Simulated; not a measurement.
A nudged elastic band was laid between two geometries of BH4N + H4OSi (12 atoms, charge 0, multiplicity 1).

These are results of RKS revPBE-D4/6-31G* in the program, not measurements.

* movable images: 7
* climbing image: yes
* spring: 5.0 eV/Å²
* optimiser: quadratic models (default)
* start path: through a guess of the saddle point
* force threshold: 0.03 eV/Å
* iteration limit: 60
* end points: relaxed

First end point:

```xyz
12
Properties=species:S:1:pos:R:3
B 0.103 -0.840 0.429
N 0.175 -0.106 1.633
H -0.646 0.124 2.195
H 1.052 0.094 2.114
H 1.132 -1.143 -0.123
H -0.987 -1.098 -0.019
O -0.165 2.714 0.597
Si -1.821 2.919 0.414
H -2.355 2.422 -0.905
H -2.605 2.207 1.495
H -2.080 4.390 0.519
H 0.086 1.770 0.716
```

Last end point:

```xyz
12
Properties=species:S:1:pos:R:3
B -0.113 0.409 0.169
N 0.288 0.246 1.811
H -0.492 0.541 2.414
H 0.537 -0.721 2.056
H 0.883 -0.008 -0.405
H -1.112 -0.301 0.060
O -0.318 1.851 0.013
Si -1.848 2.477 0.172
H -2.813 2.012 -0.887
H -2.461 2.118 1.516
H -1.754 3.976 0.117
H 1.091 0.852 2.028
```

Problem. What changes between the two ends?

Solution. Bonds broken: O7–H12. Bonds formed: B1–O7, N2–H12. BH4N + H4OSi becomes BH8NOSi.

Problem. What energy profile does the band end with?

Solution. The forces met the threshold. The highest image is number 4 of 0 to 8, 37.1 kJ/mol above the first end and 110.2 kJ/mol above the last; the last end lies 73.1 kJ/mol below the first. A vibrational analysis at the climbing image gives one clearly imaginary mode, 823i cm⁻¹: a first-order saddle point. The orbitals stay closed-shell, which can raise the energy where a bond breaks towards radicals; this wasn't checked here.

| image | path coordinate (Å) | energy (kJ/mol) | O7–H12 (Å) | B1–O7 (Å) | N2–H12 (Å) |
| --- | --- | --- | --- | --- | --- |
| 0 | 0.00 | 0.0 | 0.98 | 3.57 | 2.09 |
| 1 | 0.88 | 0.1 | 0.98 | 3.50 | 2.08 |
| 2 | 1.75 | 1.0 | 0.98 | 3.23 | 2.11 |
| 3 | 2.63 | 10.6 | 0.99 | 2.55 | 2.04 |
| 4 | 3.50 | 37.1 | 1.13 | 1.70 | 1.46 |
| 5 | 4.22 | -52.4 | 1.92 | 1.50 | 1.04 |
| 6 | 4.93 | -68.0 | 2.35 | 1.47 | 1.03 |
| 7 | 5.64 | -72.4 | 2.54 | 1.46 | 1.03 |
| 8 | 6.35 | -73.1 | 2.65 | 1.46 | 1.03 |

Problem. What is the geometry of the highest image?

Solution. 
```xyz
12
Properties=species:S:1:pos:R:3
B -0.248 0.075 0.439
N 0.332 0.158 1.881
H -0.264 -0.183 2.639
H 1.285 -0.187 2.013
H 0.516 -0.329 -0.406
H -1.408 -0.288 0.392
O -0.230 1.776 0.344
Si -1.739 2.551 0.143
H -2.265 2.205 -1.212
H -2.714 2.124 1.202
H -1.516 4.030 0.247
H 0.141 1.520 1.384
```

Problem. What are the harmonic wavenumbers there?

Solution. 823i, 92, 133, 175, 412, 489, 597, 691, 701, 711, 766, 843, 896, 910, 915, 927, 951, 1094, 1135, 1198, 1292, 1604, 1881, 2174, 2189, 2219, 2482, 2576, 3452, 3546 cm⁻¹.

Time of the run: 14 min on 1 thread of Intel(R) Xeon(R) Processor @ 2.50GHz (Skylake/Cascade Lake) (shared host), peak memory 0.13 GiB.
